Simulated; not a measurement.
One change: `NC([SiH3])=S` becomes `NC(=S)CF`.

PBE0-D4/def2-TZVP geometries, multiplicity 1. Each molecule was computed in one conformer, which needn't be the lowest.

```csv
property,`NC([SiH3])=S`
HOMO–LUMO gap (PBE/def2-TZVPP) / eV,2.73
size of the dipole moment (B3LYP/def2-TZVPP) / D,3.83
"ideal-gas entropy at 298 K and 1 bar (rigid rotor, harmonic PBE0-D4/def2-TZVP) / J/(mol·K)",321
LUMO energy (ωB97M-V/def2-TZVPP) / eV,0.65
HOMO–LUMO gap (B3LYP/def2-TZVPP) / eV,4.33
size of the dipole moment (ωB97M-V/def2-TZVPP) / D,3.90
```

**Question.** Give the same properties after the change, and the shifts. (Best estimate.)

**Answer.** Computed: 
| property | `NC(=S)CF` | shift |
| --- | --- | --- |
| HOMO–LUMO gap (PBE/def2-TZVPP) / eV | 3.28 | 0.55 |
| size of the dipole moment (B3LYP/def2-TZVPP) / D | 2.81 | -1.02 |
| ideal-gas entropy at 298 K and 1 bar (rigid rotor, harmonic PBE0-D4/def2-TZVP) / J/(mol·K) | 315 | -6 |
| LUMO energy (ωB97M-V/def2-TZVPP) / eV | 1.11 | 0.46 |
| HOMO–LUMO gap (B3LYP/def2-TZVPP) / eV | 4.93 | 0.60 |
| size of the dipole moment (ωB97M-V/def2-TZVPP) / D | 2.89 | -1.01 |

With PBE0 the HOMO falls by 0.21 eV and the LUMO rises by 0.43 eV, so the gap widens by about 0.64 eV. PBE moves the HOMO by -0.15 eV and ωB97M-V by -0.26 eV. Dipoles are sizes alone; their direction can turn.

B3LYP here is the variant with VWN-RPA as its local correlation; programs differ in this.

Positive LUMOs are unbound, so they and the gaps depend on the basis.

Wall times of runs on species here (9 atoms): PBE0-D4/def2-TZVPP single point (2 runs), 3.8 to 4.2 s each; B97M-V/def2-TZVPP single point (2 runs), 12 to 14 s each; wB97M-V/def2-TZVPP single point (2 runs), 16 to 17 s each; PBE0-D4/def2-TZVP relaxation (2 runs), 32 s each; PBE0-D4/def2-TZVP vibrational analysis (2 runs), 2.5 to 3 min each. They ran on 2 threads of Arm Neoverse V1. The hosts were shared with other jobs. The program was a development build.
